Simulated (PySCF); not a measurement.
# Badger's rule along the third period: bonds to At

r²SCAN in PySCF with def2-SVPD on every atom (core potentials on At), for the lowest determinant that a PBE0 search found; no spin–orbit coupling. Badger's rule says that Re = d + c·k^(−1/3) for bonds between atoms of fixed rows.

```
molecule  state (unpaired electrons)  Re (Å)  k (mdyn/Å)
     PAt              triplet (π ↑↑)   2.507        1.78
    SiAt               doublet (π ↑)   2.566           ?
    AlAt      singlet (closed shell)   2.655           ?
    MgAt               doublet (σ ↑)   2.709           ?
    NaAt      singlet (closed shell)   2.825       0.645
```

Fix c and d from PAt and NaAt.

c = (2.825 − 2.507)/(0.645^(−1/3) − 1.78^(−1/3)) = 0.957, d = 2.507 − c·1.78^(−1/3) = 1.717 Å.

Predict k of the others and set the computed values beside them.



```csv
molecule,k by the rule,k computed,difference (%)
SiAt,1.43,1.54,-7
AlAt,1.06,1.16,-8
MgAt,0.899,0.968,-7
```

The rule misses by 7 % on average, well for two fitted constants.

Spin–orbit coupling is left out, which matters for elements this heavy, above all for dissociation energies. States were picked by a PBE0 search and need not be the measured ground states.
